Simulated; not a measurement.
Correlation energies from several functionals, in hartree. Species: Ir70+ [He] 2s2 2p3; No2+ [Rn] 5f14; Cr [Ar] 3d5 4s1. All-electron calculation, non-relativistic Kohn-Sham, LDA (Slater exchange, Perdew-Wang correlation), spin-polarised, spherical densities, point nucleus. Program: a radial shooting solver on a logarithmic mesh with Libxc functionals. Every spin shell is full or empty, so the densities are truly spherical. Functionals are evaluated on that one density, not self-consistently.

| functional | Ir70+ | No2+ | Cr |
|---|---|---|---|
| PW92 | -0.92725 | -10.912 | -1.9370 |
| PZ | -0.91124 | -10.926 | -1.9269 |
| Wigner | -0.30161 | -5.4573 | -1.1090 |
| Chachiyo | -0.90286 | -10.803 | -1.9002 |
| PBE | -0.23014 | -6.5820 | -0.98272 |
| LYP | -0.29571 | -5.6084 | -1.0085 |
| OP (B88) | -0.30060 | -5.5389 | -0.96771 |
| revTPSS | -0.24013 | -6.6229 | -1.0016 |

Cost: 3 timed runs behind this needed 0.12 to 0.5 s of wall time each, on one thread (processor not recorded).
